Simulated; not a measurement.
A set of 12 reactions (hydrolysis), with CCSD(T)/CBS values in kJ/mol:

| reaction | ΔE |
| --- | --- |
| `N[SiH2]B(O)O` + H₂O → `OB(O)O` + `N[SiH3]` | -146.5 |
| `CNCOC` + H₂O → `CNCO` + CH₃OH | 22.1 |
| `CB(F)[CH2][AlH2]` + H₂O → `CB(O)F` + `[CH3][AlH2]` | -109.8 |
| `C[SiH2][CH2][GaH2]` + H₂O → `O[SiH2][CH2][GaH2]` + CH₄ | -119.9 |
| `C[O][In]([F])[Br]` + H₂O → `C[O][In]([OH])[F]` + HBr | 111.0 |
| `CO[Si](N)(O)F` + H₂O → `N[Si](O)(O)F` + CH₃OH | 2.7 |
| `[SiH3][GeH]([SiH3])[Cl]` + H₂O → `[OH][GeH]([SiH3])[SiH3]` + HCl | 63.2 |
| `[F][Ga]([Br])[SnH3]` + H₂O → `[OH][SnH3]` + `[F][GaH][Br]` | 57.6 |
| `[AlH2][O][GaH][CH]=S` + H₂O → `[OH][GaH][CH]=S` + `[OH][AlH2]` | 15.2 |
| `C=[C]([GaH2])CSC` + H₂O → `C=[C](O)[GaH2]` + `CSC` | 69.2 |
| `O[SiH](O)O[SiH2]F` + H₂O → `O[SiH](O)O` + `O[SiH2]F` | 19.3 |
| `CN[Si](F)(F)Cl` + H₂O → `CN[Si](O)(F)Cl` + H–F | 37.6 |

Isolated molecules relaxed with PBE0-D4/def2-TZVP; ΔE leaves out vibrations. CCSD(T)/CBS adds triple-zeta CCSD(T) − MP2 to the extrapolated MP2 energy (def2 sets, frozen cores). This one scheme is used for every species. Functionals use def2-TZVPP. Elements past krypton have def2 core potentials. For Br, Ga, Ge, In, Sn outer-core shells are correlated without core-valence functions, which leaves a few kJ/mol of doubt a bond. Scalar relativity is left out up to krypton. Each species was taken in one conformer, which may not be the lowest. Close contacts that the SMILES don't draw, and that count in the energies: Ga···O 2.24 Å in `O[SiH2][CH2][GaH2]`; S···Ga 2.61 Å in `C=[C]([GaH2])CSC`.

Give the mean, mean absolute and largest difference (level minus CCSD(T)/CBS, kJ/mol) for: PBE0-D4, ωB97X-V, B2PLYP, PBE, r2SCAN, MP2/def2-TZVPP, SCS-MP2/def2-TZVPP, CCSD/def2-TZVPP, CCSD(T)/def2-TZVPP, HF/def2-QZVPP, MP2/def2-QZVPP, SCS-MP2/def2-QZVPP, HF/CBS(def2), CCSD/CBS(def2). (Estimate.)

Computed: 
```csv
level,mean,mean absolute,largest
PBE0-D4,-0.3,3.9,-8.7
ωB97X-V,-5.4,5.5,-18.3
B2PLYP,-7.0,7.3,-22.5
PBE,-4.7,8.3,-26.5
r2SCAN,-5.5,5.9,-17.4
MP2/def2-TZVPP,-1.5,3.3,8.4
SCS-MP2/def2-TZVPP,-4.8,4.9,-11.0
CCSD/def2-TZVPP,-4.1,4.2,-9.7
CCSD(T)/def2-TZVPP,-3.0,3.0,-6.1
HF/def2-QZVPP,-11.3,15.8,-46.5
MP2/def2-QZVPP,0.2,2.2,9.4
SCS-MP2/def2-QZVPP,-3.2,3.5,-9.6
HF/CBS(def2),-11.3,15.9,-46.8
CCSD/CBS(def2),-1.1,1.9,-5.9
```

The largest T1 diagnostic in the set is 0.017, for `C[O][In]([OH])[F]` (customary mark 0.02).

CCSD(T)/CBS is a level of theory with its own doubt, and the functionals carry their triple-zeta basis error, so these figures describe this set and don't rank the functionals.

Wall-clock times of runs on species here (2 to 15 atoms): PBE0-D4/def2-TZVPP single point (36 runs), 0.15 to 7 s each on 2 to 4 threads, plus one NVIDIA H100 GPU for one of the runs; CCSD(T)/def2-QZVPP single point (11 runs), 0.75 s to 6.2 min each on 2 to 4 threads, plus one NVIDIA H100 GPU for one of the runs; PBE0-D4/def2-TZVP relaxation (36 runs), 0.65 to 84 s each on 2 to 4 threads, plus one NVIDIA H100 GPU for 2 of the runs; PBE0-D4/def2-TZVP vibrational analysis (34 runs), 0.8 s to 3.8 min each on 2 to 4 threads, plus one NVIDIA H100 GPU for 2 of the runs. They ran on various AMD EPYC, Arm Neoverse and Intel Xeon processors (where recorded). Some hosts and some GPUs were shared, and the program was a development build.
